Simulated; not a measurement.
Reactions of CH₇AlSSi (`[CH3][Al]([SiH3])[SH]`).

Calculated with an electronic-structure code (gas phase, PBE0-D4/def2-TZVP geometries, no zero-point term in ΔE). CCSD(T)/CBS is the MP2 limit (def2-TZVPP, def2-QZVPP) plus CCSD(T) − MP2 in def2-TZVPP, frozen cores. This one scheme is used for every species. def2 core potentials past Kr. For Se, Sn outer-core shells are correlated without core-valence functions, which leaves a few kJ/mol of doubt a bond. Scalar relativity is left out up to krypton. One conformer a species, not always the lowest.

Question: Order these by ΔE at CCSD(T)/CBS, lowest first. (An estimate is asked.)
A. `[CH3][Al]([SiH3])[SH]` + `C[O][SnH]([OH])[Cl]` → `C[O][SnH]([Cl])[O][SiH3]` + `[CH3][AlH][SH]`
B. `[CH3][Al]([SiH3])[SH]` + `CCOB(C)Cl` → `C[CH2][Al]([CH3])[SH]` + `CB(Cl)O[SiH3]`
C. `[CH3][Al]([SiH3])[SH]` + `O[SiH3]` → `[CH3][Al]([SiH3])[O][SiH3]` + H₂S
D. `[CH3][Al]([SiH3])[SH]` + `[F][Sn]([F])([F])[SiH3]` → `[F][Al]([SiH3])[SH]` + `[CH3][Sn]([F])([F])[SiH3]`
E. `[CH3][Al]([SiH3])[SH]` + NH₃ → `[CH3][Al]([NH2])[SH]` + SiH₄
F. `[CH3][Al]([SiH3])[SH]` + `NC[SeH]` → `NC[Se][SiH3]` + `[CH3][AlH][SH]`
G. `[CH3][Al]([SiH3])[SH]` + `CS[SiH](N)O` → `[CH3][Al]([OH])[SH]` + `CS[SiH](N)[SiH3]`
H. `[CH3][Al]([SiH3])[SH]` + `BC` → `B[CH2][Al]([CH3])[SiH3]` + H₂S

Answer: B (-144.3 kJ/mol), D (-122.9 kJ/mol), A (-98.6 kJ/mol), E (-84.2 kJ/mol), F (-61.9 kJ/mol), C (-42.6 kJ/mol), G (-23.2 kJ/mol), H (+85.9 kJ/mol).

Largest T1 diagnostic: 0.015, for `[F][Sn]([F])([F])[SiH3]`.

Wall-clock times of runs on species here (3 to 15 atoms): PBE0-D4/def2-TZVPP single point (23 runs), 0.25 to 8 s each on 2 to 4 threads, plus one NVIDIA H100 GPU for 3 of the runs; PBE0-D4/def2-TZVP vibrational analysis (17 runs), 2.9 s to 3.8 min each on 2 to 4 threads. They ran on various AMD EPYC, Arm Neoverse and Intel Xeon processors (where recorded). Some hosts and some GPUs were shared, so the times are rough. The program was a development build.
